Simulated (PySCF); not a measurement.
**EPR parameters of C5H10NSi2**

C5H10NSi2 (doublet state).
Cartesian coordinates in Å at the GFN2-xTB level; atoms count from 1:
```
atom  x, y, z in Å
C1     3.4289    1.4003   -0.1510
C2     2.3329    1.0922   -0.5466
Si3    0.5873    0.8294   -1.1081
Si4   -1.2890    2.0949   -0.7223
N5    -1.9682    0.8857    0.3133
C6    -1.5997   -0.4933    0.0748
C7    -0.0803   -0.6237   -0.0332
C8     0.3123   -1.9970   -0.5538
H9     4.4016    1.6234    0.1836
H10    0.6946    0.4136   -2.5220
H11   -1.4911    3.3170    0.0727
H12   -2.8678    0.9913    0.7530
H13   -2.0618   -0.8767   -0.8511
H14   -1.9752   -1.1113    0.8995
H15    0.3301   -0.5075    0.9761
H16   -0.0779   -2.7880    0.0881
H17   -0.0805   -2.1527   -1.5577
H18    1.3953   -2.0914   -0.5918
```

The hyperfine couplings belong to this conformer and change with its torsions.

Identity: `C#C[Si@@H]1[SiH]NC[C@H]1C` [radical].

Level of theory: UKS B3LYP, pcH-1 on C H N Si, non-relativistic, mean-field spin-orbit, GIAO in PySCF. The structure is a single GFN2-xTB conformer in the gas phase; no vibrational or solvent corrections. A GFN2-xTB geometry isn't a minimum of the functional, and hyperfine couplings can be far from their values at a DFT geometry, by a factor of two or more for some ions and for spin on atoms past the first row. Stability of the SCF solution: not tested.

| Quantity | Value |
| --- | --- |
| g1, g2, g3 | 2.00228, 2.00333, 2.00380 |
| g_iso | 2.00313 |
| Form of g | rhombic: the two nearest values differ by 31 % of g3 − g1 |
| ⟨S²⟩ | 0.7531 (exact 0.7500) |
| α and β electrons | 38, 37 |
| Total energy | -830.24760 Eh |
| Basis functions | 320 |

Hyperfine couplings atom by atom, in MHz; T1 to T3 are the principal values of the dipolar part; ρ(0) is the spin density at the nucleus:

| atom | isotope | a_iso | of which spin–orbit | T1 | T2 | T3 | Mulliken spin population | ρ(0) (bohr⁻³) |
| --- | --- | --- | --- | --- | --- | --- | --- | --- |
| C1 | 13C | 4.7 | 0.0 | -2.5 | -2.1 | 4.6 | 0.03 | 0.0042 |
| C2 | 13C | 22.6 | 0.0 | -2.4 | -0.8 | 3.2 | -0.01 | 0.0201 |
| Si3 | 29Si | -117.7 | 0.1 | -18.0 | 7.9 | 10.1 | 0.07 | 0.1326 |
| Si4 | 29Si | -386.1 | 0.8 | -126.2 | 63.0 | 63.2 | 0.69 | 0.4352 |
| N5 | 14N | 8.1 | 0.0 | -11.3 | -11.1 | 22.4 | 0.18 | 0.0251 |
| C6 | 13C | -7.0 | 0.0 | -1.0 | -0.4 | 1.4 | -0.01 | -0.0062 |
| C7 | 13C | -1.0 | 0.0 | -1.6 | -0.5 | 2.1 | 0.01 | -0.0009 |
| C8 | 13C | 1.4 | 0.0 | -0.3 | -0.2 | 0.5 | 0.00 | 0.0013 |
| H9 | 1H | -1.9 | 0.0 | -1.5 | -0.3 | 1.9 | 0.00 | -0.0004 |
| H10 | 1H | -4.1 | 0.0 | -2.3 | -1.3 | 3.6 | 0.00 | -0.0009 |
| H11 | 1H | 86.0 | 0.0 | -6.6 | 0.7 | 5.9 | 0.03 | 0.0192 |
| H12 | 1H | -13.5 | 0.0 | -13.0 | -4.0 | 17.0 | -0.01 | -0.0030 |
| H13 | 1H | 20.8 | 0.0 | -2.6 | -1.6 | 4.2 | 0.02 | 0.0046 |
| H14 | 1H | 2.8 | 0.0 | -2.0 | -1.9 | 4.0 | 0.00 | 0.0006 |
| H15 | 1H | -0.9 | 0.0 | -1.5 | -0.9 | 2.4 | 0.00 | -0.0002 |
| H16 | 1H | 3.8 | 0.0 | -0.6 | -0.5 | 1.1 | 0.00 | 0.0009 |
| H17 | 1H | 0.2 | 0.0 | -0.9 | -0.6 | 1.5 | 0.00 | 0.0000 |
| H18 | 1H | 0.9 | 0.0 | -0.7 | -0.5 | 1.3 | 0.00 | 0.0002 |

The Mulliken spin populations are largest on Si4 (+0.69), N5 (+0.18) and Si3 (+0.07). The angles at Si4 add up to 325.1°, so it is pyramidal.

Under fast tumbling the dipolar parts average out, and these isotropic splittings remain (the largest six): 1 × 1H (H11, I = 1/2, 2 lines) with 3.07 mT, 1 × 1H (H13, I = 1/2, 2 lines) with 0.74 mT, 1 × 1H (H12, I = 1/2, 2 lines) with 0.48 mT, 1 × 14N (N5, I = 1, 3 lines) with 0.29 mT, 1 × 1H (H10, I = 1/2, 2 lines) with 0.15 mT and 1 × 1H (H14, I = 1/2, 2 lines) with 0.10 mT.

Class means assume fast exchange of nuclei equivalent by connectivity; if that motion is slow, each nucleus keeps its own coupling.

The 13C coupling of C2 (22.6 MHz) shows only in satellite lines or after enrichment, since that isotope makes up about 1.07 % of natural carbon.

The 29Si coupling of Si4 (-386.1 MHz) shows only in satellite lines or after enrichment, since that isotope makes up about 4.7 % of natural silicon.

Examples of negative spin density at the nucleus (bohr⁻³): C6 (-0.0062) and H12 (-0.0030).

Time and hardware: the PySCF run behind this (18 atoms in its input) took 2.4 min of wall time on one thread of Arm Neoverse V1, with a peak memory of 1.1 GiB. The host was shared, so the time is rough.
